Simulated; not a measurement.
Results of a calculation; reference values are marked as such.
Effect of the nuclear size on the thorium ion Th+, [Rn] 6d1 7s2. Code: a radial shooting solver on a logarithmic mesh with Libxc functionals. Model: Dirac Kohn-Sham, LDA (Slater exchange, Perdew-Wang correlation), spin-unpolarised, spherical densities, finite nucleus; open shells fill j = l - 1/2 first; Fermi nuclear charge, rms radius 5.7848 fm. The rms radius is varied about that value; shifts are against it.

rms radius (fm)  total energy shift (eV)  density at nucleus (e/bohr^3)  1s1/2 shift (meV)  2s1/2 shift (meV)  6s1/2 shift (meV)  6p1/2 shift (meV)  7s1/2 shift (meV)  6d3/2 shift (meV)  7p1/2 (empty) shift (meV)
4.9344                             -82.4                      5.657e+06             -32100              -5290              -14.4               1.52              -1.69               1.56                      0.640
5.4956                             -28.7                      5.339e+06             -11200              -1840              -5.03              0.527             -0.588              0.543                      0.223
5.7848                                 0                      5.194e+06              0.000              0.000              0.000              0.000              0.000              0.000                      0.000
6.1782                              40.1                      5.014e+06              15600               2580               7.02             -0.736              0.822             -0.759                     -0.311
7.0517                               134                      4.668e+06              52000               8570               23.4              -2.44               2.73              -2.52                      -1.03

Slopes of the eigenvalues against <r^2> in GHz/fm^2, as finite differences over the two radii next to the reference (eigenvalue slopes, not the field-shift constants of lines): 1s1/2 814000, 2s1/2 134000, 6s1/2 366, 6p1/2 -38.3, 7s1/2 42.8, 6d3/2 -39.5, 7p1/2 (empty) -16.2.

Time and hardware: 5 timed runs behind this needed 0.28 to 0.29 s of wall time each (median 0.29 s), on one thread (processor not recorded).
